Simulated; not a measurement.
Born–Oppenheimer molecular dynamics of CH4BNSSi (9 atoms, charge 0, multiplicity 1). It starts from a relaxed structure.

Computed with an electronic-structure code, UKS PBE0-D4/STO-3G.

```yaml
ensemble: NVT, Nosé–Hoover chain
time_step: 0.25 fs
steps_asked: 207
set_temperature: 2000 K
thermostat: time constant 100 fs, chain length 1
seed: 472792
```

First frame:

```xyz
9
Properties=species:S:1:pos:R:3
B -1.265 0.653 0.560
Si 0.216 -0.608 0.790
S 0.928 -1.471 -1.057
C 1.170 0.008 -1.878
N 1.351 1.022 -2.486
H -1.759 0.861 -0.483
H -1.693 1.219 1.495
H -0.196 -1.748 1.579
H 1.337 0.017 1.462
```

**Question.** How far do the bonds stretch over the last three quarters of this one trajectory? (Pairs bonded in most of those frames.)

**Answer.** 
```
  bond  mean (Å)  spread (Å)  shortest  longest
B1–Si2     1.973       0.055      1.87     2.04
 B1–H6     1.173       0.023      1.13     1.21
 B1–H7     1.181       0.049      1.11     1.25
Si2–S3     2.185       0.090      2.09     2.33
Si2–H8     1.481       0.118      1.30     1.65
Si2–H9     1.460       0.019      1.43     1.50
 S3–C4     1.758       0.071      1.62     1.87
 C4–N5     1.201       0.034      1.15     1.26
```

Mean temperature of the second half: 1083 K. The conserved energy stayed within 0.29 meV per atom of its start (net change 0.09 meV per atom), so the integration is sound. The mean temperature of the second half is 46 % below the set value. A run of 0.052 ps of so small a system gives no equilibrium averages. Limits of this set-up: minimal basis.

Time of the run: 8.6 min on 1 thread of Arm Neoverse V2, on a shared host, peak memory 0.13 GiB.
